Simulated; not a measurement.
Isomer energy: PBE against PBE0 for 16 period-3 main-group species (kcal/mol; each level at its own relaxed geometries; where no basis is named, def2-TZVP; DFT functionals carry a dispersion term only where D3 is named).

| species | quantity | PBE | PBE0 | PBE − PBE0 |
|---|---|---|---|---|
| FH3O2Si2, singlet | bonds 1 F–Si, 1 H–O, 2 H–Si, 3 O–Si (C1) above F[SiH]1O[SiH2]O1 (Cs) | 27.6 | 31.1 | -3.4 |
| [H5O4Si]+ (SMILES O[Si](O)(O)[OH2+]), singlet | bonds 4 H–O, 1 H–Si, 2 O–O, 2 O–Si (C1) above O[Si](O)(O)[OH2+] (C1) | 238.9 | 256.0 | -17.1 |
| H2O2Si2, singlet | bonds 1 H–O, 1 H–Si, 3 O–Si, 1 Si–Si (C1) above bonds 2 H–Si, 4 O–Si (C2v) | 43.5 | 47.1 | -3.7 |
| H4O3Si3, singlet | O=[Si]1O[SiH2]O[SiH2]1 (Cs) above bonds 1 H–O, 3 H–Si, 5 O–Si, 1 Si–Si (C1) | 5.0 | 6.2 | -1.3 |
| C6H6Si, singlet | C=CC1=C=C1C=[SiH2] (Cs) above C1=CC2=C[Si@H]2C=C1 (C1) | 64.7 | 64.1 | +0.6 |
| H4Si4, singlet | [SiH]1=[SiH][SiH]=[SiH]1 (D2d) above [SiH3][Si]1=[Si]=[SiH]1 (Cs) | -1.9 | 3.4 | -5.3 |
| CH7NSi (SMILES C[SiH2]N), singlet | bonds 3 C–H, 1 C–N, 2 H–N, 2 H–Si, 1 N–Si (C1) above C[SiH2]N (C1) | 49.2 | 51.6 | -2.4 |
| C2H4OSi2, singlet | O[SiH]1C2=C1[SiH2]2 (Cs) above bonds 1 C–C, 2 C–H, 2 C–Si, 2 H–Si, 2 O–Si (Cs) | 63.7 | 64.0 | -0.3 |
| CH8OSi2, singlet | C[Si@@H](O)[SiH3] (C1) above C[SiH2]O[SiH3] (Cs) | 21.5 | 23.7 | -2.2 |
| ClH3Si3, singlet | Cl[Si]1=[SiH][SiH2]1 (Cs) above Cl[SiH]1[SiH]=[SiH]1 (Cs) | 2.8 | 3.4 | -0.5 |
| C2H8F2Si2, singlet | FC[Si@@H](F)C[SiH3] (C1) above C[Si](C)(F)[SiH2]F (Cs) | 53.5 | 53.9 | -0.4 |
| H6S2Si2, singlet | [SiH3][SiH2]SS (C1) above [SiH3]S[SiH2]S (C1) | 35.0 | 37.4 | -2.5 |
| C2H6Si, singlet | C1C[SiH2]1 (C2v) above C=C[SiH3] (Cs) | 4.3 | 3.9 | +0.4 |
| Al2H2O2, singlet | [O][Al][O][AlH2] (C2v) above [O]1[AlH][O][AlH]1 (D2h) | 49.3 | 54.1 | -4.8 |
| F3H3Si3, singlet | F/[SiH]=[Si](\F)[SiH2]F (C1) above F[Si@H]1[SiH2][Si]1(F)F (C1) | 17.9 | 20.5 | -2.5 |
| C2H5NSi (SMILES C[SiH2]C#N), singlet | bonds 3 C–H, 1 C–N, 1 C–Si, 2 H–Si, 1 N–Si (Cs) above C[SiH2]C#N (Cs) | 5.9 | 3.9 | +2.0 |

Over these rows PBE lies above PBE0 in 3 and below it in 13. Mean signed difference -2.71 kcal/mol (median -2.28), mean absolute 3.08 kcal/mol. Range: -17.1 ([H5O4Si]+ (SMILES O[Si](O)(O)[OH2+]), singlet) to +2.0 (C2H5NSi (SMILES C[SiH2]C#N), singlet); nearest: C2H4OSi2, singlet.

Energies are electronic, between relaxed structures, without zero-point terms. PBE0 is itself an approximate functional, so these are differences between two approximations. How the rows were picked: each rests on the lowest structure that PBE0 found for a species, and only if it has the bonds drawn (isomer and cluster sets apart). 235 such values of this class stand on points that pass the checks (modes over 15 cm⁻¹, clear bonding, no singlet with degenerate open orbitals and, where defined, T1 under 0.022 for singlets or 0.03 for open shells and <S²> within 0.1 of the pure value); species with a large T1 in CCSD(T) are not taken. For 174 of them PBE reaches like points (same bonds, angles within 12°, torsions within 30°, angle sums at three-coordinate atoms within 8°) that pass too; the other 61 are left out, so the spread may be understated. These 16, one a species, are a random draw from those not tabulated elsewhere. Differences are taken before rounding.
